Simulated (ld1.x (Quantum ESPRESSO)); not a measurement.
# Plane-wave convergence, TM potential for iridium

Ir (Z = 77), norm-conserving Troullier–Martins (Kleinman–Bylander form), made with ld1.x (Quantum ESPRESSO) 7.5 (LDA (PZ), scalar-relativistic). Core [Kr] 4d10, reference 4f14 5s2 5p6 5d7 6s1 6p1. Waves: 5p (bound): rc 1.10 bohr; 5d (bound): rc 2.10 bohr; 4f (bound): rc 1.05 bohr; 5s (bound): rc 1.55 bohr. Local part: the s channel. Core correction: Bessel-smoothed model core inside 0.95 bohr.

Occupied shells without a wave of their own: 6p, 6s. They enter only through the test configuration that unscreens the potential, and ld1.x also counts them in the model core charge.

The pseudo-atom Hamiltonian at the reference potential is diagonalised in spherical Bessel functions j_l(qr) that vanish at 20 bohr, with q² up to the cutoff. All-electron valence levels (Ry): 5p -4.1755, 6p -0.1686, 5d -0.6700, 4f -4.7350, 5s -7.3631, 6s -0.5802.

Problem. How do the lowest levels (Ry) of each channel move with the cutoff, and are there ghosts?

Solution.

```json
{"cutoff (Ry)": "8", "p #1": "-2.9875", "p #2": "-0.0981", "p #3": "0.0398", "d #1": "-0.1421", "d #2": "0.0481", "f #1": "0.0946", "f #2": "0.2109", "s #1": "-7.0888", "s #2": "-0.5883", "s #3": "-0.0324", "Σ f·Δε (mRy)": "79239.6"}
{"cutoff (Ry)": "15", "p #1": "-3.8896", "p #2": "-0.1548", "p #3": "0.0273", "d #1": "-0.4380", "d #2": "0.0404", "f #1": "0.0946", "f #2": "0.2108", "s #1": "-7.1795", "s #2": "-0.7322", "s #3": "-0.0468", "Σ f·Δε (mRy)": "71373.1"}
{"cutoff (Ry)": "25", "p #1": "-3.9637", "p #2": "-0.1663", "p #3": "0.0253", "d #1": "-0.6359", "d #2": "0.0381", "f #1": "0.0946", "f #2": "0.2107", "s #1": "-7.2802", "s #2": "-0.7491", "s #3": "-0.0491", "Σ f·Δε (mRy)": "69313.6"}
{"cutoff (Ry)": "35", "p #1": "-4.0211", "p #2": "-0.1673", "p #3": "0.0252", "d #1": "-0.6684", "d #2": "0.0378", "f #1": "0.0946", "f #2": "0.2107", "s #1": "-7.3485", "s #2": "-0.7554", "s #3": "-0.0495", "Σ f·Δε (mRy)": "68597.6"}
{"cutoff (Ry)": "50", "p #1": "-4.1300", "p #2": "-0.1709", "p #3": "0.0246", "d #1": "-0.6703", "d #2": "0.0378", "f #1": "0.0946", "f #2": "0.2107", "s #1": "-7.3553", "s #2": "-0.7632", "s #3": "-0.0503", "Σ f·Δε (mRy)": "67905.9"}
{"cutoff (Ry)": "70", "p #1": "-4.1686", "p #2": "-0.1723", "p #3": "0.0244", "d #1": "-0.6704", "d #2": "0.0378", "f #1": "0.0946", "f #2": "0.2107", "s #1": "-7.3618", "s #2": "-0.7637", "s #3": "-0.0504", "Σ f·Δε (mRy)": "67658.8"}
{"cutoff (Ry)": "100", "p #1": "-4.1712", "p #2": "-0.1724", "p #3": "0.0244", "d #1": "-0.6704", "d #2": "0.0378", "f #1": "0.0946", "f #2": "0.2107", "s #1": "-7.3634", "s #2": "-0.7644", "s #3": "-0.0504", "Σ f·Δε (mRy)": "67639.2"}
{"cutoff (Ry)": "140", "p #1": "-4.1755", "p #2": "-0.1725", "p #3": "0.0244", "d #1": "-0.6704", "d #2": "0.0378", "f #1": "0.0946", "f #2": "0.2103", "s #1": "-7.3636", "s #2": "-0.7645", "s #3": "-0.0504", "Σ f·Δε (mRy)": "67612.1"}
{"cutoff (Ry)": "180", "p #1": "-4.1758", "p #2": "-0.1725", "p #3": "0.0244", "d #1": "-0.6704", "d #2": "0.0378", "f #1": "-2.0369", "f #2": "0.0946", "s #1": "-7.3637", "s #2": "-0.7645", "s #3": "-0.0504", "Σ f·Δε (mRy)": "37770.0"}
{"cutoff (Ry)": "260", "p #1": "-4.1760", "p #2": "-0.1725", "p #3": "0.0244", "d #1": "-0.6704", "d #2": "0.0378", "f #1": "-4.5387", "f #2": "0.0946", "s #1": "-7.3637", "s #2": "-0.7645", "s #3": "-0.0504", "Σ f·Δε (mRy)": "2743.0"}
{"cutoff (Ry)": "400", "p #1": "-4.1760", "p #2": "-0.1725", "p #3": "0.0244", "d #1": "-0.6704", "d #2": "0.0378", "f #1": "-4.7347", "f #2": "0.0946", "s #1": "-7.3637", "s #2": "-0.7645", "s #3": "-0.0504", "Σ f·Δε (mRy)": "0.0"}
```

Result: no extra level below or beside the all-electron valence levels (p, d, f, s tested); 10 mRy is reached at over 300 Ry and 1 mRy at over 300 Ry.

The potential misses its own reference levels by up to 2.5 eV, so it is not fit for use. ld1.x takes every shell without a wave as core, so the model core holds the 6p, 6s electrons as well and exchange and correlation see them twice. This cancels in the reference configuration, but the file is broken for other ones, and its errors say nothing about a proper core correction. 1 of 9 tests not solved or not reliable.

The run behind this took 6.2 s of wall time on one thread (processor not recorded).
